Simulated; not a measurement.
BBrFH₃Si (`B[SiH](F)Br`). Total charge 0; spin multiplicity 1.

```tsv
atom	x (Å)	y (Å)	z (Å)
B1	0.597	0.577	0.795
Si2	-0.654	-0.510	-0.235
F3	-0.544	-2.097	-0.244
Br4	0.665	0.371	-1.853
H5	0.355	1.733	0.961
H6	1.642	0.109	1.127
H7	-2.060	-0.183	-0.551
```

(1) List the harmonic frequencies (cm⁻¹, unscaled) at PBE0-D4/def2-TZVP. (An estimate is asked.)

(2) Is this a minimum?

(3) Give the ideal-gas thermochemistry at 298.15 K and 1 bar (rigid rotor, harmonic oscillator; point group C1, symmetry number 1).

(4) And at 400, 500, 600, 800 and 1000 K?

Answers

(1) The calculation gave: 54, 184, 227, 388, 488, 588, 690, 693, 841, 882, 930, 1132, 2263, 2607, 2711.

(2) Yes, all 15 modes are real.

(3) Zero-point energy 87.8 kJ/mol; H(298) − E = 105.8 kJ/mol; entropy 334.3 J/(mol·K), of which translation 170.6, rotation 112.8, vibration 50.9; G(298) − E = 6.1 kJ/mol. Modes under 100 cm⁻¹ are hindered rotations or soft bends, so the harmonic entropy is rough.

(4) 
| T (K) | H − E (kJ/mol) | S (J/mol/K) | G − E (kJ/mol) |
| --- | --- | --- | --- |
| 400 | 115.4 | 362.0 | -29.4 |
| 500 | 126.1 | 385.6 | -66.8 |
| 600 | 137.5 | 406.4 | -106.4 |
| 800 | 162.1 | 441.8 | -191.3 |
| 1000 | 188.4 | 471.2 | -282.7 |

Wall-clock times of runs on this molecule (7 atoms): PBE0-D4/def2-TZVP relaxation, 49 s; PBE0-D4/def2-TZVP vibrational analysis, 2.3 min. They ran on 2 threads of Arm Neoverse V1. The hosts were shared with other jobs. The program was a development build.
